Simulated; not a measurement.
cis-[FeBr2(NCMe)4]+ (C8H12Br2FeN4⁺). Charge 1, multiplicity 6. Geometry PBE-D4/def2-SVP.

Cartesian coordinates in Å:
```
Br -0.039 2.491 -2.069
Br -2.790 1.619 0.290
C -1.086 -1.514 1.911
C -1.483 -2.461 2.937
C 2.406 -0.408 -1.078
C 3.728 -0.809 -1.519
C 0.761 2.800 1.916
C 1.241 3.805 2.842
C -1.957 -1.057 -2.671
C -2.662 -1.733 -3.742
Fe -0.634 0.921 -0.398
N -0.791 -0.740 1.090
N 1.343 -0.064 -0.740
N 0.358 2.009 1.159
N -1.403 -0.490 -1.816
H -2.508 -2.226 3.287
H -0.789 -2.406 3.799
H -1.469 -3.493 2.534
H 4.109 -0.086 -2.269
H 3.690 -1.816 -1.981
H 4.428 -0.838 -0.661
H 0.404 4.166 3.473
H 1.660 4.664 2.279
H 2.031 3.385 3.497
H -2.458 -1.223 -4.705
H -3.754 -1.707 -3.549
H -2.334 -2.789 -3.817
```

Single mean-field runs in def2-TZVP are fitted with def2-universal-jkfit.

Q: Estimate the α-spin orbital energies around the gap (eV) with PBE-D4/def2-SVP, PBE-D4/def2-TZVP, r2SCAN-D4/def2-TZVP, PBE0-D4/def2-SVP, PBE0-D4/def2-TZVP.

A: 
```json
{"orbital": "HOMO−13", "PBE-D4/def2-SVP": "-11.53", "PBE-D4/def2-TZVP": "-11.55", "r2SCAN-D4/def2-TZVP": "-12.04", "PBE0-D4/def2-SVP": "-13.39", "PBE0-D4/def2-TZVP": "-13.35"}
{"orbital": "HOMO−12", "PBE-D4/def2-SVP": "-11.52", "PBE-D4/def2-TZVP": "-11.54", "r2SCAN-D4/def2-TZVP": "-12.03", "PBE0-D4/def2-SVP": "-13.35", "PBE0-D4/def2-TZVP": "-13.31"}
{"orbital": "HOMO−11", "PBE-D4/def2-SVP": "-11.51", "PBE-D4/def2-TZVP": "-11.52", "r2SCAN-D4/def2-TZVP": "-11.97", "PBE0-D4/def2-SVP": "-13.32", "PBE0-D4/def2-TZVP": "-13.29"}
{"orbital": "HOMO−10", "PBE-D4/def2-SVP": "-11.33", "PBE-D4/def2-TZVP": "-11.40", "r2SCAN-D4/def2-TZVP": "-11.96", "PBE0-D4/def2-SVP": "-13.25", "PBE0-D4/def2-TZVP": "-13.23"}
{"orbital": "HOMO−9", "PBE-D4/def2-SVP": "-11.28", "PBE-D4/def2-TZVP": "-11.36", "r2SCAN-D4/def2-TZVP": "-11.85", "PBE0-D4/def2-SVP": "-13.23", "PBE0-D4/def2-TZVP": "-13.20"}
{"orbital": "HOMO−8", "PBE-D4/def2-SVP": "-11.21", "PBE-D4/def2-TZVP": "-11.27", "r2SCAN-D4/def2-TZVP": "-11.84", "PBE0-D4/def2-SVP": "-13.07", "PBE0-D4/def2-TZVP": "-13.03"}
{"orbital": "HOMO−7", "PBE-D4/def2-SVP": "-11.15", "PBE-D4/def2-TZVP": "-11.22", "r2SCAN-D4/def2-TZVP": "-11.82", "PBE0-D4/def2-SVP": "-13.06", "PBE0-D4/def2-TZVP": "-13.02"}
{"orbital": "HOMO−6", "PBE-D4/def2-SVP": "-11.07", "PBE-D4/def2-TZVP": "-11.18", "r2SCAN-D4/def2-TZVP": "-11.78", "PBE0-D4/def2-SVP": "-13.04", "PBE0-D4/def2-TZVP": "-12.99"}
{"orbital": "HOMO−5", "PBE-D4/def2-SVP": "-9.17", "PBE-D4/def2-TZVP": "-9.31", "r2SCAN-D4/def2-TZVP": "-9.92", "PBE0-D4/def2-SVP": "-11.15", "PBE0-D4/def2-TZVP": "-11.21"}
{"orbital": "HOMO−4", "PBE-D4/def2-SVP": "-9.09", "PBE-D4/def2-TZVP": "-9.27", "r2SCAN-D4/def2-TZVP": "-9.48", "PBE0-D4/def2-SVP": "-10.23", "PBE0-D4/def2-TZVP": "-10.34"}
{"orbital": "HOMO−3", "PBE-D4/def2-SVP": "-8.96", "PBE-D4/def2-TZVP": "-9.14", "r2SCAN-D4/def2-TZVP": "-9.35", "PBE0-D4/def2-SVP": "-10.22", "PBE0-D4/def2-TZVP": "-10.31"}
{"orbital": "HOMO−2", "PBE-D4/def2-SVP": "-8.86", "PBE-D4/def2-TZVP": "-9.03", "r2SCAN-D4/def2-TZVP": "-9.29", "PBE0-D4/def2-SVP": "-10.13", "PBE0-D4/def2-TZVP": "-10.26"}
{"orbital": "HOMO−1", "PBE-D4/def2-SVP": "-8.77", "PBE-D4/def2-TZVP": "-8.92", "r2SCAN-D4/def2-TZVP": "-9.28", "PBE0-D4/def2-SVP": "-10.08", "PBE0-D4/def2-TZVP": "-10.20"}
{"orbital": "HOMO", "PBE-D4/def2-SVP": "-8.27", "PBE-D4/def2-TZVP": "-8.40", "r2SCAN-D4/def2-TZVP": "-8.85", "PBE0-D4/def2-SVP": "-9.71", "PBE0-D4/def2-TZVP": "-9.82"}
{"orbital": "LUMO", "PBE-D4/def2-SVP": "-4.13", "PBE-D4/def2-TZVP": "-4.24", "r2SCAN-D4/def2-TZVP": "-4.07", "PBE0-D4/def2-SVP": "-3.20", "PBE0-D4/def2-TZVP": "-3.30"}
{"orbital": "LUMO+1", "PBE-D4/def2-SVP": "-4.05", "PBE-D4/def2-TZVP": "-4.16", "r2SCAN-D4/def2-TZVP": "-3.98", "PBE0-D4/def2-SVP": "-3.11", "PBE0-D4/def2-TZVP": "-3.20"}
{"orbital": "LUMO+2", "PBE-D4/def2-SVP": "-4.05", "PBE-D4/def2-TZVP": "-4.15", "r2SCAN-D4/def2-TZVP": "-3.98", "PBE0-D4/def2-SVP": "-3.11", "PBE0-D4/def2-TZVP": "-3.20"}
{"orbital": "LUMO+3", "PBE-D4/def2-SVP": "-3.98", "PBE-D4/def2-TZVP": "-4.07", "r2SCAN-D4/def2-TZVP": "-3.86", "PBE0-D4/def2-SVP": "-3.00", "PBE0-D4/def2-TZVP": "-3.06"}
{"orbital": "LUMO+4", "PBE-D4/def2-SVP": "-3.90", "PBE-D4/def2-TZVP": "-3.98", "r2SCAN-D4/def2-TZVP": "-3.79", "PBE0-D4/def2-SVP": "-2.92", "PBE0-D4/def2-TZVP": "-2.98"}
{"orbital": "LUMO+5", "PBE-D4/def2-SVP": "-3.73", "PBE-D4/def2-TZVP": "-3.80", "r2SCAN-D4/def2-TZVP": "-3.59", "PBE0-D4/def2-SVP": "-2.72", "PBE0-D4/def2-TZVP": "-2.77"}
{"orbital": "β HOMO", "PBE-D4/def2-SVP": "-8.48", "PBE-D4/def2-TZVP": "-8.67", "r2SCAN-D4/def2-TZVP": "-8.81", "PBE0-D4/def2-SVP": "-9.44", "PBE0-D4/def2-TZVP": "-9.58"}
{"orbital": "β LUMO", "PBE-D4/def2-SVP": "-7.43", "PBE-D4/def2-TZVP": "-7.57", "r2SCAN-D4/def2-TZVP": "-7.39", "PBE0-D4/def2-SVP": "-6.32", "PBE0-D4/def2-TZVP": "-6.36"}
```

Wall time of the runs with 27 atoms in the input: PBE0-D4/def2-SVP single point, 9.5 s; r2SCAN-D4/def2-TZVP single point, 9.6 s; PBE-D4/def2-SVP single point, 10 s; PBE0-D4/def2-TZVP single point, 10 s; PBE-D4/def2-TZVP single point, 11 s. They ran on one NVIDIA H100 GPU, with 2 threads of AMD EPYC 7R13. Launch command: `dft run in.yaml --threads 2 --pin off --events-out ev --progress --plain --max-ram 32768MiB --backend cuda --devices 0, --max-vram 18GiB`. Each time covers all that its run computed. The hosts and some GPUs were shared, so the times are rough. The program was a development build.
